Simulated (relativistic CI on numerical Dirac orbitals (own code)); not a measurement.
**Slater and spin-orbit integrals, Pa LXXIII**

Method of calculation: Dirac-Coulomb-Breit CI, orbitals from a KLI potential per configuration, a model potential for QED, unscaled Slater integrals (own radial code, finite nucleus).

Slater integrals F^k, G^k are unscaled and averaged over j, outside the closed core [Ne]; ζ comes from projecting the Hamiltonian with its Breit term on Σ l·s of the shell.

- 3s²3p⁶3d: ζ(3d) = 652000 cm⁻¹; <r>(3d) = 0.1283, <r^2>(3d) = 0.01903 (bohr units).
- 3s²3p⁵3d²: ζ(3p) = 5.1005e+06, F^2(3d,3d) = 798090, F^4(3d,3d) = 516390, F^2(3p,3d) = 686170, G^1(3p,3d) = 719050, G^3(3p,3d) = 482460, ζ(3d) = 648260 cm⁻¹; <r>(3p) = 0.1425, <r^2>(3p) = 0.02366, <r>(3d) = 0.1284, <r^2>(3d) = 0.01906 (bohr units).
- 3s3p⁶3d²: F^2(3d,3d) = 797850, F^4(3d,3d) = 516230, G^2(3s,3d) = 575900, ζ(3d) = 650600 cm⁻¹; <r>(3s) = 0.1419, <r^2>(3s) = 0.02313, <r>(3d) = 0.1285, <r^2>(3d) = 0.01907 (bohr units).

Give the Racah parameters of the d shell in 3s²3p⁵3d².

B = F²/49 − 5F⁴/441 = 10433 cm⁻¹ and C = 35F⁴/441 = 40984 cm⁻¹.

Averages of the first 10 configurations, taken without configuration mixing, which lowers the lowest level and can move excited configurations by several eV; other configurations of the list can lie among them:

```
Configuration  Parity  States  Average energy above the lowest level (eV)
     3s²3p⁶3d    even      10                                       122.3
    3s²3p⁵3d²     odd     270                                       914.6
     3s3p⁶3d²    even      90                                      1857.0
     3s²3p⁶4s    even       2                                      3446.8
     3s²3p⁶4p     odd       6                                      3811.5
     3s²3p⁶4d    even      10                                      4135.7
   3s²3p⁵3d4s     odd     120                                      4225.7
     3s²3p⁶4f     odd      14                                      4318.5
   3s²3p⁵3d4p    even     360                                      4590.9
       3p⁶3d³    even     120                                      3606.9
```

Cost: the calculation behind this took 0.36 s of wall time on one thread of Intel Xeon 6975P-C (Granite Rapids). The host was shared, so the time is rough.
